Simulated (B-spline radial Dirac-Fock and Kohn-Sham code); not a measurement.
Po³⁷⁺: scattering cross sections and density moments

System: the Po³⁷⁺ ion, configuration [Kr] 4d10 4f1.

The computed values come from a B-spline atomic structure program: relativistic Hartree-Fock (Dirac-Fock) wave functions, averaged over the configuration.

```
Sum of ⟨r⟩                          : 10.32 bohr
Sum of ⟨r²⟩                         : 3.446 bohr²
Sum of ⟨1/r⟩                        : 616.82 per bohr
Langevin diamagnetic susceptibility : -2.73 × 10⁻⁶ cm³/mol
Lamb shielding (α²/3)Σ⟨1/r⟩         : 10950 ppm
```

Coherent scattering is the Thomson cross section weighted by f₀², without anomalous dispersion; incoherent scattering is Klein-Nishina weighted by S. The Lamb formula is the non-relativistic shielding expression. Electron correlation is left out. A dash stands where the photon energy is too low for the approximation behind that column; near and below the binding energies the other columns are rough too.

```
hν (keV)  coherent (b)  incoherent (b)  incoherent per electron (b)
       2          1449               –                            –
       5          1350               –                            –
  8.0478          1193               –                            –
 17.4793         707.0           6.615                        0.141
      20         616.7           7.634                        0.162
     100         67.93           17.26                        0.367
     200         20.53           16.69                        0.355
     500         3.821           13.00                        0.277
```

Incoherent scattering overtakes coherent scattering between 200 and 500 keV.
